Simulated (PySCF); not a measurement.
C4H4N, doublet, geometry from GFN2-xTB.

PySCF was given this input:
```python
from pyscf import gto, scf, dft

mol = gto.Mole()
mol.atom = '''
    C     0.252348    1.101010    0.345665
    C     1.136349    0.072094   -0.127116
    N     0.471524   -1.049706   -0.386108
    C    -0.810401   -0.797719   -0.139787
    C    -1.001394    0.566514    0.267692
    H     0.539459    2.101133    0.604260
    H     2.190322    0.154486   -0.319361
    H    -1.554111   -1.570817   -0.201601
    H    -1.937753    1.011744    0.540735
'''
mol.basis = 'sto-3g'
mol.charge = 0
mol.spin = 1
mol.verbose = 4
mol.build()

mf = dft.UKS(mol)
mf.xc = 'm06l'
mf.kernel()
```

Task: Predict the Mulliken (on the basis functions themselves) charges in atom order from PySCF with M06L/STO-3G.

Result: C1 -0.10, C2 0.05, N3 -0.28, C4 0.05, C5 -0.10, H6 0.09, H7 0.10, H8 0.10, H9 0.09

Task: What number of basis functions does M06L/STO-3G give?

Result: 29

Task: What total energy does M06L/STO-3G give?

Result: -206.8094 Eh

These values belong to the state on which the SCF converged, which isn't shown to be the lowest.
